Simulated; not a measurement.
CH6AlOP, SMILES [PH2][Al]([OH])[CH3].

Geometry: r2SCAN-D4/def2-SVP. The values are those of a single conformer.

Two levels are set side by side: PBE/def2-SVPD and CAM-B3LYP/def2-SVPD. Energy differences of separate SCF runs at the same geometry; the states with an electron removed or added have multiplicity 2 and 2. Differences are taken from unrounded values.

```tsv
quantity	CAM-B3LYP
vertical ionisation energy (eV)	9.22
vertical singlet–triplet gap (eV)	5.01
```

### Question
What does PBE give, and how far is it from CAM-B3LYP? (The exact figures need the calculation; the answer reports its results.)

### Answer

```tsv
quantity	PBE	PBE minus CAM-B3LYP
vertical ionisation energy (eV)	8.87	-0.35
vertical singlet–triplet gap (eV)	4.57	-0.45
```
